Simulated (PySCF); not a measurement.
Lowest empty level (eV) of eight silicon and germanium compounds: PBE beside r2SCAN, computed with PySCF for isolated molecules in the bases named; differences from unrounded values. The eight are the first of their class met in an unordered collection, after screening for sound electronic states; none was chosen by its value. Each molecule has one DFT geometry for both levels.

```tsv
molecule	basis	r2SCAN
C2H9FSi2, SMILES C[SiH2][Si@H](C)F	def2-TZVP	-0.83
B(Cl)(GeH3)(OMe) (CH6BClGeO), SMILES CO[B](Cl)[GeH3]	def2-TZVP	-1.70
H7NOSi2, SMILES N[SiH2]O[SiH3]	def2-TZVP	-0.18
Si(F)2(H)(nPr) (C3H8F2Si), SMILES CCC[SiH](F)F	def2-TZVP	0.05
C2H4ClNSi, SMILES N#CC[SiH2]Cl	def2-TZVP	-0.78
CH₅ClF₂Si₂, SMILES FC[Si@H](F)[SiH2]Cl	def2-TZVP	-1.54
Ge(Cl)(OH)2(OMe) (CH5ClGeO3), SMILES C[O][Ge]([OH])([OH])[Cl]	def2-TZVP	-1.54
C3H4F2Si, SMILES F[Si](F)(C#C)C	def2-TZVP	-1.28
```

Q: Estimate the PBE values and say how PBE differs from r2SCAN over the set. (An estimate is asked for; the answer gives what the named calculation found.)

A: 
```csv
molecule,PBE,difference
"C2H9FSi2, SMILES C[SiH2][Si@H](C)F",-1.15,-0.32
"B(Cl)(GeH3)(OMe) (CH6BClGeO), SMILES CO[B](Cl)[GeH3]",-1.91,-0.22
"H7NOSi2, SMILES N[SiH2]O[SiH3]",-0.62,-0.44
"Si(F)2(H)(nPr) (C3H8F2Si), SMILES CCC[SiH](F)F",-0.40,-0.45
"C2H4ClNSi, SMILES N#CC[SiH2]Cl",-1.18,-0.40
"CH₅ClF₂Si₂, SMILES FC[Si@H](F)[SiH2]Cl",-1.82,-0.28
"Ge(Cl)(OH)2(OMe) (CH5ClGeO3), SMILES C[O][Ge]([OH])([OH])[Cl]",-1.89,-0.35
"C3H4F2Si, SMILES F[Si](F)(C#C)C",-1.53,-0.25
```
PBE lies below r2SCAN in 8 and above it in 0 of the eight; the mean signed difference is -0.34 and the largest -0.45 eV.
